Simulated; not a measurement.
Question: Charge is removed step by step from the 7s1/2 level of Es+, starting from [Rn] 5f11 7s1. Method: Dirac Kohn-Sham, BLYP, spin-unpolarised, spherical densities, point nucleus; open shells fill j = l - 1/2 first; computed with a radial shooting solver on a logarithmic mesh with Libxc functionals. At the starting occupation the eigenvalue is -9.536 eV. Estimate the energy to remove one whole electron from this level, the eigenvalue at the end, and how far E(n) bends from a straight line.

Answer: Delta-SCF 12.622 eV; final eigenvalue -15.796 eV; the deviation from the straight line is -0.784 eV at 0.5 electron removed, the largest on the grid computed. Slater's transition state (half an electron removed) gives 12.599 eV. Integrating minus the eigenvalue over the occupation (Janak's theorem) gives 12.622 eV. The mean slope of the eigenvalue, de/dn, is 6.26 eV per electron. Ionisation energy of Es+ in the NIST Atomic Spectra Database: 12.2 eV (semi-empirical).

Beside tabulated values, note that spin-unpolarised runs miss the spin-polarisation part of the exchange energy of open shells.

Cost: 11 timed runs behind this took 0.29 to 0.31 s of wall time each (median 0.3 s), on one thread (processor not recorded).
